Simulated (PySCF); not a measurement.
Ga2(mu-H)2(H)4 (Ga₂H₆), SMILES [GaH3].[GaH3] (of the two monomers; the molecule is their bridged dimer), neutral, multiplicity 1.

The structure is a stationary point at r2SCAN-D4/def2-TZVP. The isomer is the one that the SMILES or the coordinates give; other isomers of the formula were not compared.

These are PySCF with PBE/def2-TZVPD values and carry that method's errors.

Question: Estimate the frontier levels, gap, dipole moment and polarisability. (The exact figures need the calculation; the answer reports its results.)

Answer: 
| Property | Result |
|---|---|
| highest occupied level | -7.45 eV |
| lowest empty level | -1.97 eV |
| orbital gap | 5.48 eV |
| dipole moment | 0.00 D |
| quadrupole, principal values (traceless, Buckingham form, about the centre of nuclear charge) | -3.79, -0.26, 4.05 D·Å |
| mean static polarisability | 68.7 bohr³ (10.17 Å³) |
| polarisability, principal values | 53.9, 67.2, 84.9 bohr³ |
